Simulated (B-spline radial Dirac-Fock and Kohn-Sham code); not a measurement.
Model: Dirac-Fock (average of configuration) total-energy differences with a finite nucleus, the Breit interaction including its frequency dependence, and self-energy and vacuum-polarisation corrections. Program: a radial atomic solver. Electron correlation is not included.

**Question.** An atom or ion in its tabulated ground configuration has these computed binding energies (the last is its least bound level). Which is it?

| level | binding energy (eV) |
| --- | --- |
| L1 | 29449.5 |
| L2 | 28491.2 |
| L3 | 22407.5 |
| N1 | 3028.2 |
| N4 | 2099.7 |
| N5 | 2027.2 |
| O3 | 1162.7 |

**Answer.** Md³³⁺: Z = 101 with 68 electrons, [Xe] 4f14.

**Question.** An atom or ion in its tabulated ground configuration has these computed binding energies (the last is its least bound level). Which is it?

| level | binding energy (eV) |
| --- | --- |
| K | 89124.2 |
| L1 | 20538.2 |
| L2 | 19966.2 |
| L3 | 17983.2 |
| M1 | 8335.0 |
| M2,3 | 7807.6 |

**Answer.** Hg⁶⁷⁺: Z = 80 with 13 electrons, [Ne] 3s2 3p1. The hydrogen-like estimate √(E/Ry) = 80.9 for the K level lies 0.9 above Z (screening lowers it, relativity raises it); the outermost level, at 7807.6 eV, points to the charge.

**Question.** An atom or ion in its tabulated ground configuration has these computed binding energies (the last is its least bound level). Which is it?

```
level  binding energy (eV)
   L2              26586.6
   L3              22348.1
   M1               9967.8
   M2               9610.2
   M3               8568.7
   M4               8034.5
   M5               7824.5
```

**Answer.** Pu⁶⁶⁺: Z = 94 with 28 electrons, [Ar] 3d10.
